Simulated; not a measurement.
Reactions of C$_{2}$H$_{8}$BNS, SMILES `CCB(N)S`.

Isolated molecules relaxed with PBE0-D4/def2-TZVP; ΔE leaves out vibrations. CBS: MP2 limit from def2 TZ/QZ plus the TZ coupled-cluster correction, frozen cores. This one scheme is used for every species. Elements past krypton have def2 core potentials. For Sn outer-core shells are correlated without core-valence functions, which leaves a few kJ/mol of doubt a bond. Scalar relativity is left out up to krypton. One conformer a species, not always the lowest.

Task: Order these by ΔE at CCSD(T)/CBS, lowest first. (An estimate is asked.)
A. `CCB(N)S` + H₂ → `NBS` + `CC`
B. `CCB(N)S` + `[SH][Sn][Cl]` → `C[S][Sn][Cl]` + `CB(N)S`
C. `CCB(N)S` + H₂ → `CCBS` + NH₃
D. `CCB(N)S` + H₂S → `CCB(S)S` + NH₃
E. `CCB(N)S` + `O[SiH3]` → `CCB(S)O[SiH3]` + NH₃
F. `CCB(N)S` + `C[CH2][ZnH]` → `NBS` + `C[CH2][Zn][CH2]C`
G. `CCB(N)S` + HCl → `NB(S)Cl` + `CC`

Result: G (-0.81 eV), A (-0.24 eV), E (-0.14 eV), B (+0.07 eV), F (+0.26 eV), D (+0.38 eV), C (+0.92 eV).

Largest T1 diagnostic: 0.015, for `C[S][Sn][Cl]`.

Wall-clock times of runs on species here: PBE0-D4/def2-TZVP vibrational analysis (15 runs), 0.15 s to 4.3 min each. They ran on 2 to 4 threads of various AMD EPYC and Arm Neoverse processors (where recorded), plus one NVIDIA H100 GPU for one of the runs. Some shared hosts and GPUs; development build.
